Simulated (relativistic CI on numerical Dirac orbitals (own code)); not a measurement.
# Level scheme of Og⁴⁰⁺

Calculated at this level of theory: Dirac-Coulomb-Breit CI, separate exchange-only KLI orbitals for each configuration, QED by a radiative potential, unscaled Slater integrals (own radial code, finite nucleus).

Configurations in the expansion (outside the closed core [Kr] 4d10 4f14): 5s2.5p6.5d10, 5s2.5p6.5d9.5f, 5s2.5p6.5d9.6s, 5s2.5p6.5d9.5g, 5s2.5p5.5d10.5f, 5s2.5p6.5d9.6p, 5s2.5p5.5d10.5g, 5s.5p6.5d10.5f. Double excitations out of closed p, d and f shells are left out; levels of such configurations are missing from the list, as are those of other unlisted configurations, and high levels can miss mixing partners.

```
No.    Configuration  Term  J   E (eV)    %  Landé g  Lifetime (s)         jj configuration (%)
  1     5s2.5p6.5d10    1S  0    0.000  100                                        closed (100)
  2   5s2.5p6.5d9.5f   3P°  0  223.187  100                                 5d5/2^5 5f5/2 (100)
  3   5s2.5p6.5d9.5f   3P°  1  226.469   71    1.206      1.02e-09           5d5/2^5 5f5/2 (94)
  4   5s2.5p6.5d9.5f   3H°  5  229.789   55    1.023                        5d5/2^5 5f5/2 (100)
  5   5s2.5p6.5d9.5f   3D°  2  230.485   53    1.077      2.88e-04           5d5/2^5 5f5/2 (98)
  6   5s2.5p6.5d9.5f   3F°  3  232.992   56    1.058      2.74e-03           5d5/2^5 5f5/2 (98)
  7   5s2.5p6.5d9.5f   3G°  4  233.465   50    1.024      7.41e-03          5d5/2^5 5f5/2 (100)
  8   5s2.5p6.5d9.5f   3H°  6  241.390  100    1.163      9.99e-05          5d5/2^5 5f7/2 (100)
  9   5s2.5p6.5d9.5f   1D°  2  242.569   51    1.113      4.32e-06           5d5/2^5 5f7/2 (98)
 10   5s2.5p6.5d9.5f   3F°  4  246.048   65    1.155      6.86e-05          5d5/2^5 5f7/2 (100)
 11   5s2.5p6.5d9.5f   3G°  5  247.762   81    1.159      5.19e-05          5d5/2^5 5f7/2 (100)
 12   5s2.5p6.5d9.5f   3D°  3  248.786   46    1.126      3.10e-05           5d5/2^5 5f7/2 (97)
 13   5s2.5p6.5d9.5f   3D°  1  258.124   63    0.814      1.01e-12           5d5/2^5 5f7/2 (68)
 14   5s2.5p6.5d9.5f   3H°  4  280.014   82    0.833      9.39e-07   5d3/2^3 5d5/2^6 5f5/2 (99)
 15   5s2.5p6.5d9.6s    3D  3  280.874  100    1.329      3.44e-07             5d5/2^5 6s (100)
 16   5s2.5p6.5d9.5f   3F°  2  281.994   49    0.877      8.92e-07   5d3/2^3 5d5/2^6 5f5/2 (98)
 17   5s2.5p6.5d9.6s    1D  2  282.710   57    1.066      9.93e-09             5d5/2^5 6s (100)
 18   5s2.5p6.5d9.5f   3G°  3  286.843   70    0.827      8.55e-07   5d3/2^3 5d5/2^6 5f5/2 (99)
 19   5s2.5p6.5d9.5f   3P°  2  292.237   43    1.249      9.35e-07   5d3/2^3 5d5/2^6 5f7/2 (98)
 20   5s2.5p6.5d9.5f   3H°  5  295.233   44    1.038      8.34e-07  5d3/2^3 5d5/2^6 5f7/2 (100)
 21   5s2.5p6.5d9.5f   3F°  3  297.822   39    1.138      7.38e-07   5d3/2^3 5d5/2^6 5f7/2 (99)
 22   5s2.5p6.5d9.5f   3G°  4  298.554   47    1.071      8.67e-07  5d3/2^3 5d5/2^6 5f7/2 (100)
 23   5s2.5p6.5d9.5f   1P°  1  319.362   88    0.967      7.24e-14   5d3/2^3 5d5/2^6 5f5/2 (72)
 24   5s2.5p6.5d9.6s    3D  1  332.376  100    0.493      6.30e-08     5d3/2^3 5d5/2^6 6s (100)
 25   5s2.5p6.5d9.6s    3D  2  333.513   57    1.090      5.88e-09     5d3/2^3 5d5/2^6 6s (100)
 26   5s2.5p6.5d9.6p   3P°  2  342.625   50    1.290      2.66e-11          5d5/2^5 6p1/2 (100)
 27   5s2.5p6.5d9.6p   3F°  3  343.487   45    1.105      2.63e-11          5d5/2^5 6p1/2 (100)
 28   5s2.5p6.5d9.6p   3F°  2  394.110   76    0.759      2.67e-11  5d3/2^3 5d5/2^6 6p1/2 (100)
 29   5s2.5p6.5d9.6p   3D°  1  397.784   49    0.837      2.10e-13   5d3/2^3 5d5/2^6 6p1/2 (99)
 30  5s2.5p5.5d10.5f    3D  1  467.192   58    0.496      4.02e-12           5p3/2^3 5f5/2 (58)
```

Energies count from the lowest computed level; ° marks odd parity; lifetimes are radiative, by E1, M1, E2, M2, E3 decay to levels of this space only; some are left blank where a channel outside the calculation adds to the decay or the decay crosses a small, uncertain gap. Filled j subshells are mostly left out of the jj labels.

The mean weight of the leading LS term, summed over parents, in these 30 levels is 65 %, and that of the leading jj configuration (from the same eigenvectors) 96 %, so jj coupling describes them better and the LS labels are nominal.

At this charge energies of transitions that change n are usually good to better than 1 %, and those within a shell (Δn = 0) to a few per cent.

LS names give the leading component of a level, which can be under half, so a name can repeat, a term be missing and a line seem to break the LS rules.

Time and hardware: the run behind this took 0.66 s (wall time) on one thread of Intel Xeon Platinum 8488C (Sapphire Rapids). The host was shared with other jobs, which can slow a run.
